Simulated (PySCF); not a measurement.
**Radial density of Fm⁵⁹⁺ (fermium, charge +59)**

UHF, [Kr] 4d5, high-spin 6S determinant. Computed with PySCF 2.14 in an even-tempered Gaussian basis (18 s from 8.9 bohr⁻², ratio 2.5; 14 p from 12 bohr⁻², ratio 2.5; 8 d from 12 bohr⁻², ratio 2.5; 4 f from 51 bohr⁻², ratio 2.7; 3 g from 76 bohr⁻², ratio 2.7), with scalar relativity by spin-free X2C-1e.

```json
{"r (bohr)": "0.0114", "4πr²ρ (e/bohr)": "136.6", "4πr²(ρα − ρβ)": "0.0169"}
{"r (bohr)": "0.0192", "4πr²ρ (e/bohr)": "139.4", "4πr²(ρα − ρβ)": "0.1957"}
{"r (bohr)": "0.0323", "4πr²ρ (e/bohr)": "197.5", "4πr²(ρα − ρβ)": "1.5674"}
{"r (bohr)": "0.0543", "4πr²ρ (e/bohr)": "164.6", "4πr²(ρα − ρβ)": "6.9841"}
{"r (bohr)": "0.0913", "4πr²ρ (e/bohr)": "177.8", "4πr²(ρα − ρβ)": "9.0676"}
{"r (bohr)": "0.154", "4πr²ρ (e/bohr)": "111.2", "4πr²(ρα − ρβ)": "0.4556"}
{"r (bohr)": "0.258", "4πr²ρ (e/bohr)": "72.83", "4πr²(ρα − ρβ)": "24.1970"}
{"r (bohr)": "0.435", "4πr²ρ (e/bohr)": "12.38", "4πr²(ρα − ρβ)": "4.9158"}
{"r (bohr)": "0.731", "4πr²ρ (e/bohr)": "0.03238", "4πr²(ρα − ρβ)": "0.0179"}
```

Densities and radii are taken from the X2C orbitals without a picture-change correction, which distorts them close to the nucleus.

Spin-orbit coupling, which splits the p, d and f shells strongly at this Z, is absent. Spin-orbit coupling is strong in this species (close to jj coupling), so the high-spin LS determinant is a model state, not a physical level.
